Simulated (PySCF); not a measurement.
Si2GeH8O3

Si2GeH8O3 is a small molecule, neutral, singlet. The structure, one conformer, was relaxed in the gas phase by PBE0-D3(BJ)/def2-SVP. No frequency run checks that it is a minimum.

SMILES: [OH][GeH]([O][SiH3])[O][SiH3]

```xyz
14

Ge   -0.233    1.317   -0.655
O    -1.650    0.588    0.095
Si   -2.134   -1.002    0.244
O     0.886   -0.014   -0.954
Si    2.167   -0.637   -0.089
O     0.472    2.433    0.507
H    -0.546    2.037   -1.957
H    -3.466   -0.998    0.911
H    -1.166   -1.775    1.081
H    -2.246   -1.655   -1.095
H     1.881   -0.599    1.379
H     2.359   -2.051   -0.515
H     3.415    0.138   -0.355
H     0.255    2.203    1.418
```
Atom numbers follow the order of the file, from 1.

Shieldings: GIAO PBE0/pcSseg-1. Shifts are against computed references at the same level: H TMS (σ 31.27 ppm), Si TMS (σ 352.0 ppm). Core levels by delta-SCF with SCAN, pcX-2 on the ionised atom and pcseg-1 elsewhere, spin-free X2C (2p3/2 is the spin-free 2p value less a third of a first-order spin-orbit splitting); from the vacuum level, for chosen atoms.

(1) Give the NMR and core-level values of the distinct atoms.

(2) By CAM-B3LYP/def2-SVPD (TDDFT singlets, Tamm-Dancoff triplets, ionisation by delta-SCF), where does absorption start, and what does vertical ionisation take?

Results:

(1) 
| atoms | bonded to | σ (ppm) | δ (ppm) | core level (eV) |
| --- | --- | --- | --- | --- |
| Ge1 | 3 O + 1 H | 1352.5 | - | - |
| O2 | 1 Ge + 1 Si | 285.9 | - | 1s 537.73 |
| Si3 | 1 O + 3 H | 386.5 | -34.5 | 2p3/2 107.50 |
| O4 | 1 Ge + 1 Si | 281.1 | - | 1s 537.65 |
| Si5 | 1 O + 3 H | 387.6 | -35.6 | 2p3/2 107.48 |
| O6 | 1 Ge + 1 H | 274.3 | - | 1s 538.49 |
| H7 | 1 Ge | 25.90 | 5.37 | - |
| H8 H9 H10 | 1 Si | 26.24 | 5.02 | - |
| H11 H12 H13 | 1 Si | 26.20 | 5.06 | - |
| H14 | 1 O | 29.64 | 1.62 | - |

Values are those of this one static structure, with the three H of a rotating XH3 group averaged; atoms that internal rotation interchanges would show their mean in an NMR spectrum.

(2) The lowest singlet lies at 7.37 eV (f 0.003), the strongest of the first 6 at 7.96 eV (f 0.047), the lowest triplet at 6.97 eV; vertical ionisation takes 10.94 eV.

Shieldings and excitations lack spin-orbit coupling, which matters at and next to atoms heavier than Zn.

Time and hardware: 3 timed runs behind this (inputs of 14 atoms) needed 30 s to 5.4 min of wall time each, on one thread of Arm Neoverse V2. Among them: PBE0/pcSseg-1 NMR shielding, 30 s; TDDFT CAM-B3LYP/def2-SVPD, 5.4 min. Each time covers all that its run computed. The hosts were shared with other jobs, which can slow a run.
